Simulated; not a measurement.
The palladium ion Pd4+, 42 electrons, occupied as [Kr] 4d6.

Method: Dirac Kohn-Sham, SOGGA, spin-unpolarised, spherical densities, finite nucleus; open shells fill j = l - 1/2 first; Fermi nuclear charge, rms radius 4.5318 fm; computed with a radial shooting solver on a logarithmic mesh with Libxc functionals.

Energy parts (eV):
total: -137143.194
kinetic: 143248.096
electron-nucleus: -330076.462
Hartree: 53479.452
exchange-correlation: -3794.280

Orbitals (lengths in bohr, moments of r in powers of bohr; <r^-3> diverges for s and p1/2):
orbital  occ.  eigenvalue (eV)   <1/r>  <r^-3>
1s1/2       2        -24196.94   48.22       -
2s1/2       2        -3583.263   11.08       -
2p1/2       2        -3328.620   11.06       -
2p3/2       4        -3169.370   10.42    3250
3s1/2       2        -694.4004   3.862       -
3p1/2       2        -593.8894   3.767       -
3p3/2       4        -566.1077   3.612   576.0
3d3/2       4        -388.0018   3.445   87.79
3d5/2       6        -382.4576   3.405   82.86
4s1/2       2        -142.6951   1.484       -
4p1/2       2        -111.0652   1.371       -
4p3/2       4        -106.3630   1.325   97.70
4d3/2       4         -57.4160   1.062   10.15
4d5/2       2         -56.7892   1.051   9.530
5s1/2       0         -41.5542  0.5861       -
5p1/2       0         -33.5552  0.5190       -
5p3/2       0         -32.7909  0.5068   16.02

The highest occupied level is 4d5/2 at -56.789 eV. For comparison, the ionisation energy in NIST's Atomic Spectra Database is 61 eV (theoretical). In exact Kohn-Sham theory the highest level is minus the ionisation energy, but local and semilocal functionals leave it too shallow, through self-interaction and a potential that decays too fast; potentials with the right tail come closer. The density falls to 0.001 e/bohr^3 at r = 2.93 bohr.

Beside tabulated values, note that spin-unpolarised runs miss the spin-polarisation part of the exchange energy of open shells.

Run time: the run behind this took 0.11 s of wall time on one thread (processor not recorded).
